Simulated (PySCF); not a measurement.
# Finite-field polarisability of Al+ (aluminium, charge +1)

[Ne] 3s2, closed-shell 1S. Computed with PySCF 2.14 in def2-TZVPPD, with no relativity, point nucleus. Frozen: [Ne]. Energy changes in a uniform field (μhartree):

| axis | F (au) | HF | MP2 | CCSD | CCSD(T) |
| --- | --- | --- | --- | --- | --- |
| x | 0.0028 | -102.682 | -98.825 | -97.112 | -97.112 |
| x | 0.0056 | -410.856 | -395.421 | -388.562 | -388.562 |

**Question.** Derive α along x at CCSD(T) from the two fields.

**Answer.** With ΔE = −αF²/2 − γF⁴/24, α = −(16 ΔE(F) − ΔE(2F))/(6F²) = 24.77 bohr³.

**Question.** And the mean polarisability at each level?

**Answer.** HF 26.19, MP2 25.21, CCSD 24.77, CCSD(T) 24.77 bohr³.
